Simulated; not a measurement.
Consider the redistribution: `C[Si@@H](O)[Si@H](O)Cl` + `CO[Si](O)(O)O` → `O[SiH](Cl)[Si](O)(O)O` + `CO[SiH](C)O`.

Calculated with an electronic-structure code (gas phase, PBE0-D4/def2-TZVP geometries, no zero-point term in ΔE). CBS: MP2 limit from def2 TZ/QZ plus the TZ coupled-cluster correction, frozen cores. Functionals use def2-TZVPP. B3LYP here is the variant with VWN-RPA as its local correlation; programs differ in this. Each species was taken in one conformer, which may not be the lowest.

```json
{"level": "B3LYP-D4", "ΔE (eV)": "-0.07"}
{"level": "HF/def2-TZVPP", "ΔE (eV)": "-0.01"}
```

(1) What does CCSD(T)/CBS give? (Best estimate.)

Largest T1 diagnostic among the species: 0.012.

## Answers

(1) Computed: -0.03 eV. The listed levels differ from it by -0.04, 0.02 eV.

From PBE to PBE0 (25 % exact exchange), in def2-TZVPP and without D4, ΔE moves by +0.03 eV.

CCSD(T)/CBS has its own doubt, a few kJ/mol and more with outer-core shells, so smaller differences from it don't rank the levels.

Wall time of a run on species here: PBE0-D4/def2-TZVP vibrational analysis, 3.2 min. It ran on 4 threads of Arm Neoverse V2. Shared host; development build.
